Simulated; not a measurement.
Species: Pu II. Configuration: [Rn] 5f(5/2: 5, 7/2: 0) 7s2 (not the ground configuration).

All-electron calculation, Dirac Kohn-Sham, relativistic LDA (MacDonald-Vosko exchange, VWN5 correlation), spin-unpolarised, spherical densities, finite nucleus; Fermi nuclear charge, rms radius 5.8948 fm. Program: a radial shooting solver on a logarithmic mesh with Libxc functionals.

Energy parts (eV):
| part | energy |
|---|---|
| total | -804960.61 |
| kinetic | 990914.39 |
| electron-nucleus | -2083637.56 |
| Hartree | 298891.46 |
| exchange-correlation | -11128.90 |

Orbitals (lengths in bohr, moments of r in powers of bohr):
| orbital | occ. | eigenvalue (eV) | <r^4> |
|---|---|---|---|
| 1s1/2 | 2 | -120912.1 | 1.784e-07 |
| 2s1/2 | 2 | -22797.78 | 0.00002390 |
| 2p1/2 | 2 | -22033.64 | 0.00001355 |
| 2p3/2 | 4 | -17841.53 | 0.00002635 |
| 3s1/2 | 2 | -5806.858 | 0.0008470 |
| 3p1/2 | 2 | -5452.354 | 0.0007133 |
| 3p3/2 | 4 | -4479.666 | 0.001157 |
| 3d3/2 | 4 | -3912.069 | 0.0007262 |
| 3d5/2 | 6 | -3715.674 | 0.0008336 |
| 4s1/2 | 2 | -1504.609 | 0.01699 |
| 4p1/2 | 2 | -1342.398 | 0.01715 |
| 4p3/2 | 4 | -1085.574 | 0.02659 |
| 4d3/2 | 4 | -825.2905 | 0.02744 |
| 4d5/2 | 6 | -778.0636 | 0.03095 |
| 4f5/2 | 6 | -433.8709 | 0.03162 |
| 4f7/2 | 8 | -421.2738 | 0.03351 |
| 5s1/2 | 2 | -344.8820 | 0.2970 |
| 5p1/2 | 2 | -280.4059 | 0.3522 |
| 5p3/2 | 4 | -217.5379 | 0.5530 |
| 5d3/2 | 4 | -122.4704 | 0.9127 |
| 5d5/2 | 6 | -113.0465 | 1.045 |
| 6s1/2 | 2 | -58.9819 | 7.089 |
| 6p1/2 | 2 | -40.0208 | 11.42 |
| 6p3/2 | 4 | -29.6837 | 20.46 |
| 5f5/2 | 5 | -13.2853 | 9.789 |
| 5f7/2 | 0 | -12.1747 | 11.39 |
| 7s1/2 | 2 | -10.4010 | 295.5 |

The highest occupied level is 7s1/2 at -10.401 eV. The configuration is held as typed, so some empty levels lie below it. Summed over all electrons, <r^2> = 80.99 bohr^2, which gives a Langevin (diamagnetic) susceptibility term of -64.1 x 10^-6 cm^3/mol.

The calculation behind this needed 0.2 s on one thread (processor not recorded).
